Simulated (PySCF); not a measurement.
Molecule: `InChI=1S/C2H7NOSi/c1-3-5-4-2/h1,5H2,2H3`.

Mapped SMILES: `[CH2:1]=[N:2][SiH2:3][O:4][CH3:5]`; H(Xn) means a hydrogen on atom n. Ha(C1) is cis to Si3; Hb(C1) is trans to Si3.

Geometry PBE0-D3(BJ)/def2-SVP throughout; GIAO in PySCF 2.14.0 with density-fitted response routines, gas phase, one conformer, non-relativistic; equivalent atoms averaged; basis pcSseg-2.

Q: How do the absolute shieldings σ depend on the functional? (ppm; last column core-seconds on shared hosts with different chips, so compare them loosely)

A: 
```tsv
functional	kind	C1	C5	N2	Si3	O4	Hb(C1)	Ha(C1)	H(Si3)	H(C5)	core-s
HF	Hartree–Fock	18.5	142.1	-158.6	413.2	332.7	23.39	23.51	27.12	28.12	14
LDA	LDA	-7.0	123.7	-187.0	318.5	299.7	21.84	21.64	25.22	26.75	28
PBE	GGA	1.8	123.1	-165.8	345.0	296.2	22.42	22.21	25.88	27.23	35
BLYP	GGA	0.2	118.4	-171.3	339.5	291.6	22.73	22.48	26.21	27.39	35
BP86	GGA	2.4	122.8	-162.8	345.3	296.8	22.52	22.29	25.94	27.29	34
OPBE	GGA	11.4	129.0	-140.2	372.9	302.7	22.40	22.26	25.98	27.37	35
KT2	GGA	16.1	126.7	-135.5	370.9	294.6	22.75	22.53	25.93	27.25	35
KT3	GGA	17.5	126.1	-130.1	382.0	295.4	22.91	22.72	26.34	27.49	35
B97-D	GGA	8.1	123.1	-147.9	364.6	298.6	22.78	22.54	26.31	27.46	35
B3LYP	global hybrid	2.5	124.1	-172.5	352.9	302.8	22.80	22.67	26.38	27.52	25
PBE0	global hybrid	5.1	129.6	-165.9	362.5	309.2	22.58	22.50	26.16	27.44	24
mPW1PW91	global hybrid	4.7	128.9	-166.1	362.4	308.9	22.65	22.58	26.24	27.51	24
WP04	global hybrid	-2.9	115.9	-163.2	365.6	299.1	23.39	23.29	27.21	27.99	35
B97-2	global hybrid	8.8	128.9	-153.7	371.9	308.5	22.77	22.66	26.37	27.57	32
BHandHLYP	global hybrid	7.3	131.4	-171.1	373.9	315.6	22.99	22.97	26.66	27.72	33
CAM-B3LYP	range-separated hybrid	2.1	128.2	-176.2	354.2	310.7	22.77	22.70	26.37	27.48	45
wB97X-D	range-separated hybrid	4.3	130.0	-167.5	363.6	312.2	22.76	22.71	26.35	27.57	46
LC-wPBE	range-separated hybrid	2.2	134.1	-166.5	364.0	321.7	22.72	22.74	26.37	27.56	56
```

Q: Which nucleus moves most, in ppm?

A: Si3 (silicon bonded to N, O, 2 H): from 318.5 ppm with LDA to 413.2 ppm with HF. The smallest spread is 1.37 ppm, at H(C5). Proton shifts span only some 12 ppm, so a few tenths of a ppm matter as much there as several ppm in carbon.
